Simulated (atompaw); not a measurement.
# Cutoff test, Cu, PAW (atompaw)

| Quantity | Value |
| --- | --- |
| Element | Cu |
| Generator | atompaw 4.2.0.5 |
| Type | PAW |
| Functional | PBE |
| Relativity | scalar-relativistic |
| Frozen core | [Ne] |
| Valence charge | 19 |
| Reference configuration | 3s2 3p6 3d10 4s1 4p0 |
| Partial waves | 3s (bound): rc 1.25 bohr; 4s (bound): rc 1.55 bohr; 3p (bound): rc 1.20 bohr; 4p (bound, empty): rc 1.55 bohr; 3d (bound): rc 1.55 bohr; 3d channel at 0.95 Ry: rc 1.55 bohr |
| Local potential | troulliermartins scheme with l = 3 at 1 Ry, radius 1.25 bohr |
| Core correction | smooth core density matched at 1.40 bohr |
| Augmentation charge | gaussian compensation charge, radius 1.20 bohr; PAW radius 1.55 bohr; waves and projectors: modrrkj vanderbiltortho |

The pseudo-atom Hamiltonian at the reference potential is diagonalised in spherical Bessel functions j_l(qr) that vanish at 20 bohr, with q² up to the cutoff. All-electron valence levels (Ry): 3s -8.4306, 4s -0.3388, 3p -5.3025, 4p -0.0512, 3d -0.3703.

Task: How do the lowest levels (Ry) of each channel move with the cutoff, and are there ghosts?

Result:

```json
{"cutoff (Ry)": "8", "s #1": "-6.2043", "s #2": "-0.2454", "s #3": "0.0173", "p #1": "-0.1610", "p #2": "0.0358", "d #1": "0.0626", "f #1": "0.1119", "Σ f·Δε (mRy)": "39724.4"}
{"cutoff (Ry)": "12", "s #1": "-7.5994", "s #2": "-0.3076", "s #3": "0.0109", "p #1": "-0.2131", "p #2": "0.0307", "d #1": "0.0619", "f #1": "0.1119", "Σ f·Δε (mRy)": "36552.8"}
{"cutoff (Ry)": "18", "s #1": "-8.2885", "s #2": "-0.3350", "s #3": "0.0083", "p #1": "-1.5842", "p #2": "-0.0200", "d #1": "-0.0764", "f #1": "0.1119", "Σ f·Δε (mRy)": "25537.6"}
{"cutoff (Ry)": "30", "s #1": "-8.4265", "s #2": "-0.3388", "s #3": "0.0080", "p #1": "-5.0401", "p #2": "-0.0506", "d #1": "-0.3522", "f #1": "0.1119", "Σ f·Δε (mRy)": "1764.2"}
{"cutoff (Ry)": "40", "s #1": "-8.4286", "s #2": "-0.3388", "s #3": "0.0080", "p #1": "-5.2793", "p #2": "-0.0511", "d #1": "-0.3691", "f #1": "0.1119", "Σ f·Δε (mRy)": "155.8"}
{"cutoff (Ry)": "50", "s #1": "-8.4297", "s #2": "-0.3388", "s #3": "0.0080", "p #1": "-5.2997", "p #2": "-0.0511", "d #1": "-0.3694", "f #1": "0.1119", "Σ f·Δε (mRy)": "28.6"}
{"cutoff (Ry)": "60", "s #1": "-8.4303", "s #2": "-0.3388", "s #3": "0.0080", "p #1": "-5.3000", "p #2": "-0.0511", "d #1": "-0.3700", "f #1": "0.1119", "Σ f·Δε (mRy)": "19.3"}
{"cutoff (Ry)": "80", "s #1": "-8.4305", "s #2": "-0.3388", "s #3": "0.0080", "p #1": "-5.3018", "p #2": "-0.0511", "d #1": "-0.3702", "f #1": "0.1119", "Σ f·Δε (mRy)": "5.5"}
{"cutoff (Ry)": "110", "s #1": "-8.4306", "s #2": "-0.3388", "s #3": "0.0080", "p #1": "-5.3023", "p #2": "-0.0511", "d #1": "-0.3703", "f #1": "0.1119", "Σ f·Δε (mRy)": "1.4"}
{"cutoff (Ry)": "140", "s #1": "-8.4306", "s #2": "-0.3388", "s #3": "0.0080", "p #1": "-5.3024", "p #2": "-0.0511", "d #1": "-0.3704", "f #1": "0.1119", "Σ f·Δε (mRy)": "0.5"}
{"cutoff (Ry)": "180", "s #1": "-8.4306", "s #2": "-0.3388", "s #3": "0.0080", "p #1": "-5.3025", "p #2": "-0.0511", "d #1": "-0.3704", "f #1": "0.1119", "Σ f·Δε (mRy)": "0.2"}
{"cutoff (Ry)": "400", "s #1": "-8.4306", "s #2": "-0.3388", "s #3": "0.0080", "p #1": "-5.3025", "p #2": "-0.0511", "d #1": "-0.3704", "f #1": "0.1119", "Σ f·Δε (mRy)": "0.0"}
```

Result: no extra level below or beside the all-electron valence levels (s, p, d, f tested); 10 mRy is reached at 80 Ry and 1 mRy at 140 Ry.

Run time: the atompaw run behind this took 4.6 s of wall time on one thread (processor not recorded).
